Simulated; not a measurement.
Species: No+. Configuration: [Rn] 5f13 7s1 7p1 (not the ground configuration). All-electron calculation, scalar-relativistic Kohn-Sham, PBEsol, spin-unpolarised, spherical densities, point nucleus. Program: a radial shooting solver on a logarithmic mesh with Libxc functionals.

Radial electron density D(r) = 4 pi r^2 rho(r):

| r (bohr) | D(r) (e/bohr) |
|---|---|
| 0.001113 | 44.79 |
| 0.001307 | 53.21 |
| 0.001533 | 62.77 |
| 0.001814 | 73.99 |
| 0.002129 | 85.66 |
| 0.002498 | 98.05 |
| 0.002955 | 111.4 |
| 0.003468 | 123.7 |
| 0.004069 | 135.0 |
| 0.004814 | 144.6 |
| 0.005649 | 150.8 |
| 0.006629 | 153.4 |
| 0.007842 | 151.8 |
| 0.009203 | 146.8 |
| 0.0108 | 140.0 |
| 0.01277 | 133.7 |
| 0.01499 | 131.9 |
| 0.01759 | 137.3 |
| 0.02081 | 151.8 |
| 0.02442 | 172.0 |
| 0.02866 | 192.6 |
| 0.0339 | 205.9 |
| 0.03978 | 204.6 |
| 0.04669 | 190.2 |
| 0.05523 | 171.3 |
| 0.06481 | 163.9 |
| 0.07606 | 174.3 |
| 0.08997 | 195.0 |
| 0.1056 | 203.1 |
| 0.1239 | 186.1 |
| 0.1466 | 152.5 |
| 0.172 | 132.8 |
| 0.2018 | 138.6 |
| 0.2388 | 152.5 |
| 0.2802 | 144.0 |
| 0.3288 | 110.3 |
| 0.389 | 73.24 |
| 0.4565 | 57.00 |
| 0.5357 | 55.61 |
| 0.6336 | 53.77 |
| 0.7436 | 45.32 |
| 0.8726 | 34.43 |
| 1.032 | 25.05 |
| 1.211 | 18.38 |
| 1.422 | 12.77 |
| 1.682 | 7.763 |
| 1.973 | 4.266 |
| 2.316 | 2.193 |
| 2.739 | 1.189 |
| 3.215 | 0.8135 |
| 3.772 | 0.6161 |
| 4.463 | 0.4266 |
| 5.237 | 0.2524 |
| 6.146 | 0.1206 |
| 7.27 | 0.04318 |
| 8.531 | 0.01229 |
| 10.01 | 0.002503 |
| 11.84 | 0.0003080 |

D(r) has 5 maxima, at r = 0.00679, 0.0361, 0.103, 0.247, 0.558 bohr, and minima at 0.0145, 0.0643, 0.179, 0.502 bohr, inside which lie 1.81, 10.72, 30.33, 63.52 electrons.

The calculation behind this took 0.22 s (wall time) on one thread (processor not recorded).
